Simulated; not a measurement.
Task: These are the eigenvalues of the occupied orbitals of an atom or ion with whole-number occupations (eV). Method: non-relativistic Kohn-Sham, TPSS, spin-polarised, spherical densities, point nucleus; meta-GGA in the generalised Kohn-Sham scheme; computed with a radial shooting solver on a logarithmic mesh with Libxc functionals.

| orbital | eigenvalue |
|---|---|
| 1s | -106757.3 |
| 2s | -23468.84 |
| 2p | -22963.20 |
| 3s | -9603.501 |
| 3p | -9399.570 |

Which element is it, and in what charge state? The configuration may be excited. Open shells, if any, are filled with parallel spins first.

Result: Z = 92, uranium, charge +74: U74+ in [Ar]. The list shows which subshells hold electrons but not how many an open one holds; the 1s level, -3923.3 hartree, gives Z - s = 88.6 by -(Z - s)^2/2, which with screening narrows Z to a few neighbours, and the depths of the outer levels then fix element, charge and occupations together.

The run behind this took 0.09 s of wall time on one thread (processor not recorded).
